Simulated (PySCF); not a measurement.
From one molecule to another.

First species: Cu(CO)(CF3), C₂CuF₃O (singlet state).
SMILES: `[O+]#[C-]->[Cu][C](F)(F)F`

Second species: B(AsMe3)H3, C₃H₁₂AsB.
Bonds: B1–As2, As2–C3, As2–C4, As2–C5. Hydrogens: H15, H16, H17 on B1; H6, H7, H8 on C3; H9, H10, H11 on C4; H12, H13, H14 on C5.

Levels: wB97X-D/def2-SVPD for dipole moment, HOMO energy, LUMO energy, HOMO–LUMO gap, static isotropic polarisability and electronic spatial extent ⟨r²⟩ about the centre of nuclear charge; TDDFT wB97X-D/def2-SVPD for lowest singlet excitation; TDA wB97X-D/def2-SVPD for lowest triplet excitation (Tamm–Dancoff). Geometries: PBE0-D3(BJ)/def2-SVP. Each structure is a single optimised conformer of the isolated species, non-relativistic unless stated; the electronic structure was computed with PySCF and density fitting.

```csv
property,column X,column Y
dipole moment,6.42 D,5.24 D
HOMO energy,-9.27 eV,-9.59 eV
LUMO energy,-1.21 eV,1.82 eV
HOMO–LUMO gap,8.06 eV,11.41 eV
lowest singlet excitation,3.68 eV,7.70 eV
lowest triplet excitation (Tamm–Dancoff),3.47 eV,7.45 eV
static isotropic polarisability,50.3 au,87.6 au
electronic spatial extent ⟨r²⟩ about the centre of nuclear charge,1173 bohr²,700 bohr²
```

Task: Which column belongs to which species?

Result: Column X is the first species and column Y the second. The first has 7 atoms and 76 electrons, the second 17 and 68.

Task: How does each property change from the first species to the second?

Result: dipole moment -1.18 D; HOMO energy -0.32 eV; LUMO energy +3.03 eV; HOMO–LUMO gap +3.35 eV; lowest singlet excitation +4.02 eV; lowest triplet excitation (Tamm–Dancoff) +3.98 eV; static isotropic polarisability +37.3 au; electronic spatial extent ⟨r²⟩ about the centre of nuclear charge -473 bohr².

On the first: In wavenumbers S1 is 29700 cm⁻¹ (1 eV = 8065.54 cm⁻¹). The polarisability is 7.45 Å³ as a volume (1 au = 0.148185 Å³), or 0.66 au for each of the 76 electrons.

On the second: The vertical singlet–triplet gap S1 − T1 is 0.25 eV (TDDFT singlet less Tamm–Dancoff triplet). The polarisability is 12.98 Å³ as a volume (1 au = 0.148185 Å³), or 1.29 au for each of the 68 electrons. The calculation is non-relativistic and has no spin–orbit coupling, an omission that weighs most on arsenic.

Run times: of two timed runs behind this (TDDFT wB97X-D/def2-SVPD; inputs of 7 to 17 atoms), the shorter needed 62 s of wall time and the longer 4.5 min, on one thread of Arm Neoverse N1 or Arm Neoverse V1. The hosts were shared, so the times are rough.
